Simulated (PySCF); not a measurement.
**Correlation energy of Po⁺ (polonium, charge +1)**

[Xe] 4f14 5d10 6s2 6p3, high-spin 4S determinant. Computed with PySCF 2.14 in def2-TZVPPD with the def2 core potential (60 electrons), with a scalar-relativistic core potential. Frozen: 5s2 5p6 5d10; 5 electrons correlated.

| level | correlation energy (mhartree) |
| --- | --- |
| CCSD | -62.21 |
| (T) | -1.50 |
| CCSD(T) | -63.71 |

Diagnostics: T1 = 0.0032, D1 = 0.0074, largest double amplitude 0.032.

Spin-orbit coupling is strong in this species (close to jj coupling), so the high-spin LS determinant is a model state, not a physical level.

Cost of the coupled-cluster step: about 3 core-seconds, for 5 correlated electrons.

Spin-orbit coupling is strong in this species, so the high-spin LS determinant is a model state.
